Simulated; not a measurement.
Reactions of `FC(S)=C[SiH3]`.

Calculated with an electronic-structure code (gas phase, PBE0-D4/def2-TZVP geometries, no zero-point term in ΔE). CBS: MP2 limit from def2 TZ/QZ plus the TZ coupled-cluster correction, frozen cores. This one scheme is used for every species. Double bonds are as drawn, so ΔE can hold a change between cis and trans. Functionals use def2-TZVPP. Elements past krypton have def2 core potentials. For Br, Sb outer-core shells are correlated without core-valence functions, which leaves a few kJ/mol of doubt a bond. Scalar relativity is left out up to krypton. One conformer a species, not always the lowest.

```tsv
reaction	CCSD(T)/CBS(def2) (kcal/mol)
`F/C(S)=C\[SiH3]` + `[OH][SbH2]` → `[SiH3][O][SbH2]` + `C=C(F)S`	-21.0
`F/C(S)=C\[SiH3]` → `C=C(F)S` + `[SiH2]`	59.0
`F/C(S)=C\[SiH3]` → `F[Si]1(S)CC1`	-62.3
`F/C(S)=C\[SiH3]` + H₂ → `F/C=C/[SiH3]` + H₂S	-15.4
`F/C(S)=C\[SiH3]` + H₂ → `C=C(F)S` + SiH₄	?
`F/C(S)=C\[SiH3]` + `[NH2][AlH][SiH2]O` → `[NH2][Al]([SiH3])[SiH2]O` + `C=C(F)S`	?
`F/C(S)=C\[SiH3]` + `NN[SiH3]` → `NN([SiH3])[SiH3]` + `C=C(F)S`	-10.6
`F/C(S)=C\[SiH3]` + H₂ → `[SiH3]/C=C\S` + H–F	-22.6
`F/C(S)=C\[SiH3]` + HBr → `F/C(Br)=C\[SiH3]` + H₂S	?
`F/C(S)=C\[SiH3]` → `C=C(F)S[SiH3]`	-11.7
```

Fill in the missing values. (An estimate is asked.)

The calculation gave: `F/C(S)=C\[SiH3]` + H₂ → `C=C(F)S` + SiH₄: -2.2 kcal/mol; `F/C(S)=C\[SiH3]` + `[NH2][AlH][SiH2]O` → `[NH2][Al]([SiH3])[SiH2]O` + `C=C(F)S`: +0.2 kcal/mol; `F/C(S)=C\[SiH3]` + HBr → `F/C(Br)=C\[SiH3]` + H₂S: +3.9 kcal/mol.

Largest T1 diagnostic: 0.014, for `[OH][SbH2]`.

Wall-clock times of runs on species here (2 to 13 atoms): PBE0-D4/def2-TZVPP single point (19 runs), 0.05 to 4.8 s each; PBE0-D4/def2-TZVP relaxation (19 runs), 0.15 s to 1.9 min each; CCSD(T)/def2-TZVPP single point (19 runs), 0.1 s to 5 min each; PBE0-D4/def2-TZVP vibrational analysis (18 runs), 0.15 s to 4 min each. They ran on 2 to 4 threads of various AMD EPYC, Arm Neoverse and Intel Xeon processors (where recorded). Some hosts were shared with other jobs. The program was a development build.
